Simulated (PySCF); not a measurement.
Telling isomers of C$_{5}$H$_{12}$Si apart by NMR

Computational details: PBE0/pcSseg-1 with gauge-including orbitals, geometry from GFN2-xTB, in PySCF 2.14.0 with density-fitted response routines (relativity neglected, equivalent nuclei averaged, single conformer, in vacuum).

Chemical shifts δ = σref − σ; TMS for 1H (σref 31.72), 13C (σref 186.93), all at this level. Where no couplings were computed, multiplicities follow the n + 1 count of equivalent neighbours, and m marks all less simple cases (inequivalent or close neighbours, rings, F or P nearby). Shifts are as computed. Against solution values, carbons near 30 ppm lie about +3 ppm off and those near 130 ppm about +5 ppm. Of 1309 compounds with measured shifts, 239 miss one by over three times the rms of a fit or turn the order of signals round; such compounds aren't used in these exercises.

(1) Tabulate the signals of `C/C=C(/C)C[SiH3]`, `C[C@H]1C[Si@@H](C)C1` and their relative energies.

(2) What is the quickest way to tell C/C=C(/C)C[SiH3] from C[C@H]1C[Si@@H](C)C1?

Results:

(1) 
```tsv
SMILES	carbon types	δC	δH	E rel. (kcal/mol)
C/C=C(/C)C[SiH3]	1×C 1×CH 1×CH2 2×CH3	139.5, 125.4, 28.4, 17.3, 15.8	5.44 (q, 1H), 3.83 (t, 3H), 1.84 (s, 3H), 1.75 (d, 3H), 1.74 (q, 2H)	12.5
C[C@H]1C[Si@@H](C)C1	1×CH 2×CH2 2×CH3	30.0, 28.8, 23.4, -0.7	4.87 (m, 1H), 2.40 (m, 1H), 1.67 (m, 2H), 1.16 (d, 3H), 0.88 (m, 2H), 0.29 (d, 3H)	0.0
```

Energies are electronic energies at PBE0/pcSseg-1 on these geometries, without zero-point or thermal terms, each for the one conformer computed, which needn't be the lowest.

(2) Count the carbon signals: 5 against 4. The first has a fully substituted alkene carbon (C) at 139.5 ppm, the second an sp3 CH in a ring at 28.8 ppm. Their most deshielded carbons lie at 139.5 and 30.0 ppm. In the proton spectra the most deshielded non-exchanging signals are 5.44 (q, 1H) and 4.87 (m, 1H).

Time and hardware: of two timed runs behind this (PBE0/pcSseg-1 NMR shielding; inputs of 18 atoms), the shorter needed 38 s of wall time and the longer 44 s, on one thread of Arm Neoverse N1. The hosts were shared with other jobs.
